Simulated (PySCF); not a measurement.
Compound: C4H5B.
Bonds: B1–C2, C2–C3 (double), C3–C4, C4–C5 (double), B1–C5. Hydrogens: H6 on B1; H7 on C2; H8 on C3; H9 on C4; H10 on C5.

Level of theory: PySCF 2.14.0, BHandHLYP/cc-pVDZ geometry optimisation, gas phase.

(1) What internal coordinates does the optimisation give?

Results:

(1) 
```json
{"bond": "B1–C2, B1–C5", "length (pm)": "157.9", "order": "single"}
{"bond": "C2=C3, C4=C5", "length (pm)": "133.7", "order": "double"}
{"bond": "C3–C4", "length (pm)": "151.1", "order": "single"}
{"bond": "B1–H6", "length (pm)": "119.6", "order": "single"}
{"bond": "C2–H7, C5–H10", "length (pm)": "108.3", "order": "single"}
{"bond": "C3–H8, C4–H9", "length (pm)": "108.6", "order": "single"}
```

Bonds in one row agree within 1 pm and their mean is given. Orders are formal, as drawn. A selection of angles:
```json
{"angle": "C2–B1–C5", "degrees": "104.6"}
{"angle": "C2–B1–H6", "degrees": "127.7"}
{"angle": "B1–C2–C3", "degrees": "106.0"}
{"angle": "B1–C2–H7", "degrees": "130.4"}
{"angle": "C3–C2–H7", "degrees": "123.6"}
{"angle": "C2–C3–C4", "degrees": "111.7"}
{"angle": "C2–C3–H8", "degrees": "126.5"}
{"angle": "C4–C3–H8", "degrees": "121.8"}
```

Dihedral angles: C5–B1–C2–C3 0° (synperiplanar); B1–C2–C3–C4 0° (synperiplanar); C2–C3–C4–C5 0° (synperiplanar); C3–C4–C5–B1 0° (synperiplanar); C2–B1–C5–C4 0° (synperiplanar).

The 5-membered ring B1–C2–C3–C4–C5 has internal angles of 104.6° to 111.7°; it is planar, 0.00 Å rms from its mean plane, widest ring torsion 0°. The C–C distances run from 1.337 Å (C2=C3, drawn double) to 1.511 Å (C3–C4, drawn single), a spread of 0.174 Å. B1 (ring boron) is planar (angles 127.7°, 127.7° and 104.6°, sum 360.0°, 0.00 Å off the plane of its three neighbours). The 5 heavy atoms lie in one plane (0.001 Å rms).

Point group: C2v (tolerance 0.08 Å). Not checked by BHandHLYP/cc-pVDZ frequencies.

The BHandHLYP/cc-pVDZ geometry optimisation behind this (10 atoms in its input) took 21 s on one thread of Arm Neoverse N1, with a peak memory of 0.44 GiB. The host was shared with other jobs, which can slow a run.
